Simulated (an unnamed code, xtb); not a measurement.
One start relaxed at several levels (xtb for GFN2-xTB, else the unnamed code in def2-TZVP; the unnamed code runs restricted): S3Si2, start arrangement: planar ring, atoms in the order Si-Si-S-S-S.

```xyz
5

Si    -0.1000     1.3938    -1.2794
Si    -1.7420     0.7412     0.0766
S     -0.9766    -0.9357     1.3267
S      1.1384    -1.3194     0.7433
S      1.6802     0.1203    -0.8673
```
Charge 0, spin multiplicity 1.

Bonds are judged by distance (1.2 times the sum of covalent radii, 1.32 for bridging hydrogen, 1.5 where pieces are held stiffly; atoms across a flat four-ring of two O, N, S or halogen bridges, and doubly bridged s-block atoms, are not joined).

| level | first stationary point | lowering from it (kcal/mol) | final structure | point group | Si–Si bonds (Å) | S–S bonds (Å) | S–Si bonds (Å) | lowest mode (cm⁻¹) | rough cost (core-s, shared machine) |
|---|---|---|---|---|---|---|---|---|---|
| GFN2-xTB | minimum | 0.0 | network as at the start; planar, 5 bonds (3 S with 2 neighbours, 2 Si with 2 neighbours) | C2v | 2.297 | 2.076 | 2.191 | 30 | - |
| PBE-D3(BJ) | minimum | 0.0 | network as at the start; planar, 5 bonds (3 S with 2 neighbours, 2 Si with 2 neighbours) | C2v | [?] | [?] | [?] | [?] | 50 |

Task: Estimate the withheld PBE-D3(BJ) entries.

Result: 
- PBE-D3(BJ), Si–Si bonds (Å): 2.434
- PBE-D3(BJ), S–S bonds (Å): 2.084
- PBE-D3(BJ), S–Si bonds (Å): 2.093
- PBE-D3(BJ), lowest mode (cm⁻¹): 160

The multiplicity was held at 1; other spin states were not compared, and one may lie lower.
GFN2-xTB: Another start of this set ends 41.7 kcal/mol lower at this level (planar, 5 bonds (1 S with 1 neighbour, 2 S with 2 neighbours, 1 Si with 2 neighbours, 1 Si with 3 neighbours); C2v).
PBE-D3(BJ): Another start of this set ends 41.4 kcal/mol lower at this level (planar, 5 bonds (3 S with 2 neighbours, 2 Si with 2 neighbours); C2v).
